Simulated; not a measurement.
Values are calculated unless marked as measured or tabulated.
Task: At74+, configuration [Ne] 3s1. Level of theory: Dirac Kohn-Sham, PBE, spin-unpolarised, spherical densities, point nucleus (a radial shooting solver on a logarithmic mesh with Libxc functionals). Some entries of the table are withheld. Estimate them.

orbital,occ.,eigenvalue (eV),<r> (bohr)
1s1/2,2,-102940.4,0.01526
2s1/2,2,-24108.27,0.06266
2p1/2,2,(1),(2)
2p3/2,4,(3),(4)
3s1/2,1,(5),0.1516
3p1/2,0,-9755.758,0.1413
3p3/2,0,-9012.341,0.1545
3d3/2,0,-8788.909,(6)
3d5/2,0,-8616.879,(7)
4s1/2,0,(8),0.2808

Result: 
(1) 2p1/2 eigenvalue (eV): -23547.70
(2) 2p1/2 <r> (bohr): 0.05115
(3) 2p3/2 eigenvalue (eV): -20861.29
(4) 2p3/2 <r> (bohr): 0.06008
(5) 3s1/2 eigenvalue (eV): -9949.448
(6) 3d3/2 <r> (bohr): 0.1312
(7) 3d5/2 <r> (bohr): 0.1352
(8) 4s1/2 eigenvalue (eV): -5366.858

Run time: the calculation behind this took 0.11 s of wall time on one thread (processor not recorded).
